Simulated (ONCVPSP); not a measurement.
## Varying the ONCV potential for Np

Base potential:

ONCVPSP 4.0.1 input, shortened (lines: element, Z, core and valence counts, functional; n l f; lmax; l rc ep ncon nbas qcut; lloc lpopt rc5 dvloc0; l nproj debl; icmod fcfact rcfact), PBE, scalar-relativistic:

```
  Np 93.00   13    5        4      upf
    1    0    2.00
    2    0    2.00
    2    1    6.00
    3    0    2.00
    3    1    6.00
    3    2   10.00
    4    0    2.00
    4    1    6.00
    4    2   10.00
    4    3   14.00
    5    0    2.00
    5    1    6.00
    5    2   10.00
    5    3    4.00
    6    0    2.00
    6    1    6.00
    6    2    1.00
    7    0    2.00
    3
    0    2.60    0.00    4    8    3.60
    1    1.85    0.00    5    9    4.10
    2    2.70    0.00    3    6    3.30
    3    1.95    0.00    4    8    8.80
    4    5    1.50    0.00
    0    2    0.70
    1    2    1.70
    2    2    1.30
    3    2    1.50
    1    0.25    0.00
```

All-electron outer shells of the reference configuration (PBE, scalar-relativistic, ld1.x):

```
shell  level (eV)  outermost node (bohr)  outermost maximum (bohr)
   5d     -104.66                   0.42                      0.78
   6s      -49.96                   0.76                      1.32
   6p      -23.99                   0.87                      1.58
   7s       -4.30                   1.71                      3.42
   5f       -4.27                   0.43                      1.02
   6d       -2.26                   1.05                      2.35
```

Cutoffs, loose and tight: the cutoffs (Ha) at which the residual kinetic energy of the hardest occupied pseudo-wave falls to 1 and 0.1 mHa per electron. They do not see the model core or the augmentation charge, which bear on the density cutoff. Test errors are all-electron minus pseudo excitation energies from the reference, over the configurations 5f4 6s2 6p6 6d1 7s1; 5f4 6s2 6p6 6d1 7s0; 5f4 6s2 6p6 6d0 7s0; 5f5 6s2 6p6 6d1 7s0. A dash means not determined; rows that change the core or the reference have their own tests. The largest error is taken over the tests solved by every variant that gives reliable tests at all: 5f4 6s2 6p6 6d1 7s0; 5f4 6s2 6p6 6d1 7s1; 5f5 6s2 6p6 6d1 7s0.

A true bound ghost makes a file unfit for plane-wave use even where its test errors are small: the radial tests pick states by their node count and pass the ghost by.

```tsv
change	outcome	cutoff, loose	cutoff, tight	bound ghosts	GHOST(+) flags above zero	largest test error (meV)
base	generated	59 Ha	74 Ha	s	none	-19
s: nbas 9	generated	59 Ha	74 Ha	s	none	-19
reference 5f4 6s2 6p6 6d1 7s1.75; f: rc 1.85, qcut 9.3	generated	59 Ha	74 Ha	s	none	-16
core correction polynomial model core, fcfact 0.52	generated	59 Ha	74 Ha	s	none	-19
p: rc 2.56	generated	31 Ha	34 Ha	s	p	-18
all radii but the core radius scaled by about 1.15 (s 2.98, p 2.12, d 3.10, f 2.24 bohr); local potential polynomial inside 1.72 bohr (lpopt 5, dvloc0 0 Ha)	generated	35 Ha	56 Ha	none	s, p, d	+34
p: qcut 6	generated	31 Ha	34 Ha	s	p	-19
s: qcut 3.7; p: qcut 4.2; d: qcut 3.4; f: qcut 9	generated	58 Ha	73 Ha	s	none	-18
```

Run times: 6 timed runs behind this took 7.3 to 8 s of wall time each (median 7.4 s), on one thread (processor not recorded).
